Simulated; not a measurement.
Reactions of `O=CBF`.

Gas-phase electronic energies from the program, PBE0-D4/def2-TZVP geometries. CCSD(T)/CBS is the MP2 limit (def2-TZVPP, def2-QZVPP) plus CCSD(T) − MP2 in def2-TZVPP, frozen cores. This one scheme is used for every species, atoms too. DFT in def2-TZVPP. Open shells (•) are unrestricted, without spin–orbit coupling. Spin–orbit coupling would lower the free atoms: a little for B, C, F, O. Elements past krypton have def2 core potentials. Bonds to Br, Te are less sure, by a few kJ/mol each and by 10 to 20 or more in all where they break to atoms, as the def2 sets lack core-valence functions. Scalar relativity is left out up to krypton. Each species was taken in one conformer, which may not be the lowest.

| reaction | r2SCAN-D4 (kcal/mol) | HF/CBS(def2) (kcal/mol) | CCSD/CBS(def2) (kcal/mol) | MP2/CBS(def2) (kcal/mol) | CCSD(T)/CBS(def2) (kcal/mol) |
| --- | --- | --- | --- | --- | --- |
| `O=CBF` + silanol → `O=CBO[SiH3]` + H–F | -1.7 | 2.3 | -2.3 | -3.7 | -3.1 |
| `O=CBF` + H₂ → `BC=O` + H–F | 28.2 | 32.5 | 28.7 | 28.1 | 28.3 |
| `O=CBF` → B• + C• + F• + 2 H• + O• | 605.4 | 436.5 | 589.2 | 623.0 | 600.5 |
| `O=CBF` + HBr → `O=CBBr` + H–F | 12.4 | 18.3 | 12.4 | 9.7 | 11.6 |
| `O=CBF` + `NC(F)[SiH3]` → `O=CNC(F)[SiH3]` + `BF` | -14.5 | -12.2 | -10.5 | -12.6 | -10.9 |
| `O=CBF` + H₂Te → `O=CB[TeH]` + H–F | 12.7 | 23.0 | 13.7 | 9.7 | 12.1 |

Largest T1 diagnostic: 0.021, for `BC=O`.

Wall times of runs on species here (2 to 12 atoms): PBE0-D4/def2-TZVPP single point (13 runs), 0.05 to 8.5 s each; PBE0-D4/def2-TZVP vibrational analysis (12 runs), 0.15 s to 4.5 min each. They ran on 2 to 4 threads of various AMD EPYC, Arm Neoverse and Intel Xeon processors (where recorded). Some hosts were shared with other jobs. The program was a development build.
